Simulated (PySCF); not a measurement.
# Relativistic effects on the NMR shieldings of `C[P](C)(C)->[Pt-]([Cl])([Cl])[Cl]`, [C$_{3}$H$_{9}$Cl$_{3}$PPt]-

Geometry:
```json
{"atom": "Pt1", "x (Å)": "-2.173", "y (Å)": "-0.011", "z (Å)": "0.007"}
{"atom": "P2", "x (Å)": "0.039", "y (Å)": "-0.052", "z (Å)": "0.002"}
{"atom": "C3", "x (Å)": "0.770", "y (Å)": "0.899", "z (Å)": "-1.378"}
{"atom": "C4", "x (Å)": "0.782", "y (Å)": "0.732", "z (Å)": "1.478"}
{"atom": "C5", "x (Å)": "0.879", "y (Å)": "-1.671", "z (Å)": "-0.094"}
{"atom": "H6", "x (Å)": "1.867", "y (Å)": "0.965", "z (Å)": "-1.310"}
{"atom": "H7", "x (Å)": "0.310", "y (Å)": "1.898", "z (Å)": "-1.333"}
{"atom": "H8", "x (Å)": "0.478", "y (Å)": "0.424", "z (Å)": "-2.326"}
{"atom": "H9", "x (Å)": "0.344", "y (Å)": "1.739", "z (Å)": "1.540"}
{"atom": "H10", "x (Å)": "0.481", "y (Å)": "0.164", "z (Å)": "2.369"}
{"atom": "H11", "x (Å)": "1.881", "y (Å)": "0.781", "z (Å)": "1.415"}
{"atom": "H12", "x (Å)": "0.544", "y (Å)": "-2.289", "z (Å)": "0.751"}
{"atom": "H13", "x (Å)": "0.549", "y (Å)": "-2.182", "z (Å)": "-1.008"}
{"atom": "H14", "x (Å)": "1.974", "y (Å)": "-1.550", "z (Å)": "-0.084"}
{"atom": "Cl15", "x (Å)": "-1.934", "y (Å)": "2.339", "z (Å)": "0.184"}
{"atom": "Cl16", "x (Å)": "-4.529", "y (Å)": "0.155", "z (Å)": "0.021"}
{"atom": "Cl17", "x (Å)": "-2.291", "y (Å)": "-2.341", "z (Å)": "-0.175"}
```

Total charge -1.

Level of theory for the GIAO shieldings: PBE0/pcSseg-1 (x2c-TZVPall-2c with s functions decontracted on Pt, pcSseg-1 with s functions decontracted on Cl, pcSseg-1 with s functions decontracted on P), isolated molecule, finite nuclei, structure from PBE0-D3(BJ)/def2-SVP (PySCF integrals, density fitting).

Equivalent atoms are averaged.

Isotropic shieldings, scalar-relativistic X2C:
```csv
atoms,σ (ppm)
Pt1,1808
Cl15/Cl17,1100.5
Cl16,974.0
P2,311.7
C3/C4/C5,165.3
H6/H7/H8/H9/H10/H11/H12/H13/H14,29.94
```

Task: What does spin–orbit coupling add to each value?

Result: 
| atoms | place against the nearest atom past Zn | spin change | σ, full (ppm) |
| --- | --- | --- | --- |
| Pt1 | itself | +4652 | 6460 |
| Cl15/Cl17 | bonded | +6.9 | 1107.5 |
| Cl16 | bonded | +20.9 | 994.9 |
| P2 | bonded | +81.5 | 393.2 |
| C3/C4/C5 | 2 bonds away | +5.4 | 170.6 |
| H6/H7/H8/H9/H10/H11/H12/H13/H14 | 3 bonds away | -0.03 | 29.91 |

Spin change: spin–orbit X2C less spin-free X2C; at a heavy nucleus it also holds the spin-dependent field terms, which shield all compounds of the element alike (a few ppm at F already). Among H and C the largest spin change is at C3/C4/C5 (2 bonds away): shielded by 5.4 ppm, so its chemical shift falls against a spin-free estimate.

Task: How much does spin–orbit coupling lower the total energy, and what happens to the HOMO–LUMO gap?

Result: With screened-nuclear spin–orbit coupling the energy falls by 468.3 eV, nearly all of it in the cores of the heavy atoms; the gap goes from 5.02 to 4.84 eV.

Of two timed runs behind this (inputs of 17 atoms), the shorter took 5 min of wall time and the longer 21 min, on one thread of Arm Neoverse V2. The hosts were shared with other jobs, which can slow a run.
